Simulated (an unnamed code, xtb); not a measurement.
## Two structures of BrFH4Si3

Structure a is a singlet given by its coordinates and structure b is `F[SiH2][SiH2][Si]Br`, a singlet. Both are isolated molecules in the gas phase, relaxed with PBE0-D3(BJ)/def2-SVP; the shapes shown needn't be the lowest conformers.

a (Å):

```
atom    x (Å)    y (Å)    z (Å)
  Br  -0.8880  -0.7286  -3.7531
   F  -2.2180   1.9127  -2.2661
  Si  -2.6387   0.3430  -1.9972
  Si  -0.4061  -0.4146  -1.4759
  Si   1.4704   0.9856  -1.5048
   H  -0.1162  -1.7953  -0.9755
   H   1.0877   2.2287  -2.2349
   H   2.6347   0.3334  -2.1769
   H   1.8430   1.3224  -0.0959
```

Close contacts (Å): Br1–Si3 2.70, Br1–Si4 2.35, F2–Si3 1.65, Si3–Si4 2.41, Si4–Si5 2.34, Si4–H6 1.50, Si5–H7 1.49, Si5–H8 1.49, Si5–H9 1.50.

b (Å):

```xyz
9

Br    2.1112   -2.9267    0.9411
F     2.6606   -1.7918   -2.0809
Si    2.7858   -0.1937   -1.5330
Si    0.6945   -0.2093   -0.5028
Si    0.7975   -2.6142   -0.9103
H     3.9981   -0.1331   -0.6724
H     2.9974    0.6173   -2.7653
H     0.7169    0.2599    0.9140
H    -0.2897    0.5792   -1.3102
```

Energies in hartree; the thermal terms are from PBE0-D3(BJ)/def2-SVP harmonic frequencies (ideal gas, rigid rotor, one conformer each, 298.15 K, 1 atm) and include the zero-point energy:

|  | a | b |
| --- | --- | --- |
| E, CCSD(T)/def2-SVP | −3541.114562 | −3541.116757 |
| E, MP2/def2-SVP | −3541.043885 | −3541.045546 |
| E, MP2/def2-TZVPP | −3541.980560 | −3541.977017 |
| zero-point energy | 0.038007 | 0.038740 |
| H(298 K) − E | 0.047890 | 0.048146 |
| G(298 K) − E | 0.002023 | 0.003706 |

Question: Correct the CCSD(T) difference for the basis set by the MP2 change, then work out ΔE, ΔE₀, ΔH and ΔG for a → b in kcal/mol (1 Eh = 627.51 kcal/mol) and the equilibrium ratio [b]/[a].

Answer: 1. Differences b − a: CCSD(T) −0.002195, MP2 in the small set −0.001661, MP2 in the large set +0.003543 Eh.
2. ΔE = −0.002195 + (+0.003543 − (−0.001661)) = +0.003009 Eh = +1.89 kcal/mol.
3. ΔE₀ = ΔE + ΔZPE = +0.003009 + (+0.000733) Eh = +2.35 kcal/mol.
4. ΔH = ΔE + (+0.000256) Eh = +2.05 kcal/mol.
5. ΔG = ΔE + (+0.001683) Eh = +2.94 kcal/mol, so ΔS = (ΔH − ΔG)/T = −12.6 J/(mol K).
6. kT = 0.9442 mEh, so K = [b]/[a] = exp(−ΔG/kT) = exp(−4.97) ≈ 0.0069.

The sums favour a, but ΔE leans on the basis-set step (CCSD(T) alone has the other sign or is under 1 kcal/mol), so the order isn't settled. An error of 1 kcal/mol in ΔG would change K by a factor of 5.4. The basis-set step is large, which makes the value less sure. HF/def2-SVP, MP2/def2-SVP, CCSD(T)/def2-SVP gave ΔE the other sign. Mirror images and further conformers aren't counted.

Other levels gave ΔE = −0.2 (PBE0-D3(BJ)/def2-SVP); −3.1 (HF/def2-SVP); −1.0 (MP2/def2-SVP); −1.4 (CCSD(T)/def2-SVP) kcal/mol. The correlated steps freeze 25 core orbitals; the filled d shell of Br is correlated, in a basis made for valence electrons. Programs: unnamed code.

Hardware: 14 timed runs behind this (inputs of 9 atoms), on 2 threads of Intel Xeon Platinum 8375C (Ice Lake). The hosts were shared. The unnamed code was a development build.
